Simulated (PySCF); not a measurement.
Rigid-rotor lines calculated for a species of formula C6H18AlNSi (commonest isotopes; PBE0-D3(BJ)/def2-SVP geometry optimisation, gas phase in PySCF 2.14.0), labelled J(Ka,Kc):

```json
{"transition": "1(0,1) ← 0(0,0)", "MHz": "1350.9"}
{"transition": "2(0,2) ← 1(0,1)", "MHz": "2691.0"}
{"transition": "1(1,1) ← 0(0,0)", "MHz": "2378.5"}
{"transition": "2(1,1) ← 1(1,0)", "MHz": "2827.0"}
{"transition": "2(1,2) ← 1(1,1)", "MHz": "2576.5"}
```

Task: Find the rotational constants.

Result: 1(0,1) ← 0(0,0) is B + C, 2(1,1) ← 1(1,0) is 3B + C and 2(1,2) ← 1(1,1) is B + 3C, so B − C is half the difference of the last two, 125.2 MHz. 1(1,1) ← 0(0,0) is A + C. A = 1765.7, B = 738.1, C = 612.8 MHz.

Task: What moments of inertia, asymmetry and inertial defect follow?

Result: I = 505379 MHz·u·Å² over each constant: Ia = 286.22, Ib = 684.73, Ic = 824.71 u·Å²; κ = (2B − A − C)/(A − C) = -0.783 (asymmetric top); Δ = Ic − Ia − Ib = -146.23 u·Å².

Task: Which dipole components do these lines need?

Result: μa and μb (a-type: ΔKa even, ΔKc odd; b-type: both odd). The calculation gives |μa| = 3.09 D, |μb| = 2.81 D, |μc| = 1.43 D.

Task: Where do these fall, and of which type are they? 1(1,0) ← 0(0,0); 1(1,0) ← 1(0,1); 2(2,0) ← 1(1,1); 1(1,1) ← 1(0,1); 2(2,1) ← 1(1,1); 2(2,1) ← 2(1,1); 2(1,2) ← 1(0,1).

Result: 
```csv
transition,MHz,type,branch
"1(1,1) ← 1(0,1)",1028,c,Q
"1(1,0) ← 1(0,1)",1153,b,Q
"1(1,0) ← 0(0,0)",2504,c,R
"2(2,1) ← 2(1,1)",3083,c,Q
"2(1,2) ← 1(0,1)",3604,b,R
"2(2,1) ← 1(1,1)",6035,c,R
"2(2,0) ← 1(1,1)",6046,b,R
```

Task: Which structure gave them?

Result: `C[N+]1(C)[AlH2-][CH2]C[C@H]1C[SiH3]`, point group C1. Three constants can't fix a structure by themselves; this is the one that was computed:
```xyz
27
C6H18AlNSi angstrom
C     -1.965   -1.301   -0.367
N     -1.274   -0.226    0.348
C     -1.450   -0.392    1.795
Al    -2.039    1.634   -0.204
C     -0.213    2.416    0.018
C      0.706    1.252    0.412
C      0.165   -0.100   -0.063
C      1.034   -1.285    0.345
Si     2.796   -1.236   -0.346
H     -3.042   -1.249   -0.149
H     -1.828   -1.172   -1.448
H     -1.598   -2.296   -0.064
H     -2.522   -0.373    2.028
H     -1.022   -1.344    2.149
H     -0.977    0.439    2.334
H     -2.508    1.361   -1.720
H     -3.203    1.881    0.878
H      0.111    2.839   -0.948
H     -0.137    3.235    0.751
H      1.726    1.364    0.001
H      0.848    1.210    1.506
H      0.119   -0.065   -1.167
H      1.116   -1.355    1.444
H      0.593   -2.235    0.000
H      3.392   -2.604   -0.254
H      2.766   -0.816   -1.782
H      3.666   -0.291    0.414
```

The values belong to one conformer (point group C1) with, in the numbering `[CH3:1][N+:2]1([CH3:3])[AlH2-:4][CH2:5][CH2:6][C@H:7]1[CH2:8][SiH3:9]`, C6–C7–C8–Si9 -61°, C1–N2–Al4–C5 -146°, N2–Al4–C5–C6 2°, Al4–C5–C6–C7 25°, C5–C6–C7–C8 -178°. PBE0-D3(BJ)/def2-SVP frequencies: not computed here. Zero-point vibration and centrifugal distortion are left out. A rigid rotor knows nothing of internal rotation, which can split or shift real lines. Quadrupole hyperfine structure (14N, 27Al) is left out.

The PBE0-D3(BJ)/def2-SVP geometry optimisation behind this (27 atoms in its input) took 2.8 min (wall time) on one thread of AMD EPYC 9R45, with a peak memory of 1 GiB. The host was shared, so the time is rough.
